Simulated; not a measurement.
The gradient vanishes at this geometry of CoCl2 (point group C2v).

```xyz
3

Co     0.0021    -0.8576    -0.2333
Cl     1.1848     0.7413    -1.0212
Cl    -1.1870     0.1163     1.2545
```
Charge 0, spin multiplicity 6.

Task: A frequency calculation with r2SCAN/def2-TZVP, unrestricted as run follows. What does it show?

Result: Minimum. Vibrational wavenumbers (cm⁻¹): 142, 373, 384. At this level the state lies 78.8 kcal/mol above the end found at multiplicity 4. At this point <S²> = 8.76.
